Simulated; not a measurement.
Task: No+, configuration [Rn] 5f13 6d0.5 7s0.5 7p1 (fractional occupations, a model configuration). Calculated with a radial shooting solver on a logarithmic mesh with Libxc functionals: Dirac Kohn-Sham, PBE, spin-unpolarised, spherical densities, point nucleus; open shells fill j = l - 1/2 first. Some entries of the table are withheld. Estimate them.

| orbital | occ. | eigenvalue (Ry) | <1/r> (bohr^-1) |
|---|---|---|---|
| 1s1/2 | 2 | -11025.78 | 151.4 |
| 2s1/2 | 2 | -2145.458 | 39.23 |
| 2p1/2 | 2 | -2073.709 | 38.99 |
| 2p3/2 | 4 | -1595.983 | 25.71 |
| 3s1/2 | 2 | -559.1192 | 14.02 |
| 3p1/2 | 2 | -526.8578 | 13.87 |
| 3p3/2 | 4 | -413.8123 | 10.34 |
| 3d3/2 | 4 | -365.5957 | 10.24 |
| 3d5/2 | 6 | -344.2853 | 9.621 |
| 4s1/2 | 2 | -151.1588 | 5.998 |
| 4p1/2 | 2 | -136.2642 | 5.870 |
| 4p3/2 | 4 | -105.3016 | 4.662 |
| 4d3/2 | 4 | -82.55202 | 4.491 |
| 4d5/2 | 6 | -77.13705 | 4.271 |
| 4f5/2 | 6 | -47.16048 | (1) |
| 4f7/2 | 8 | -45.63848 | (2) |
| 5s1/2 | 2 | -35.70130 | (3) |
| 5p1/2 | 2 | -29.51262 | 2.610 |
| 5p3/2 | 4 | -21.35592 | 2.144 |
| 5d3/2 | 4 | (4) | 1.926 |
| 5d5/2 | 6 | (5) | 1.836 |
| 6s1/2 | 2 | -5.63363 | 1.135 |
| 6p1/2 | 2 | -3.76504 | 1.009 |
| 6p3/2 | 4 | -2.48465 | 0.8053 |
| 5f5/2 | 6 | -1.50862 | 1.332 |
| 5f7/2 | 7 | -1.32884 | 1.289 |
| 7s1/2 | 0.5 | -0.85929 | 0.3905 |
| 6d3/2 | 0.5 | -0.66888 | 0.5036 |
| 6d5/2 | 0 | -0.60453 | 0.4669 |
| 7p1/2 | 1 | -0.54892 | 0.3121 |
| 7p3/2 | 0 | -0.43928 | 0.2630 |

Result: 
(1) 4f5/2 <1/r> (bohr^-1): 4.038
(2) 4f7/2 <1/r> (bohr^-1): 3.956
(3) 5s1/2 <1/r> (bohr^-1): 2.729
(4) 5d3/2 eigenvalue (Ry): -12.49004
(5) 5d5/2 eigenvalue (Ry): -11.29409

Cost: the calculation behind this took 0.34 s on one thread (processor not recorded).
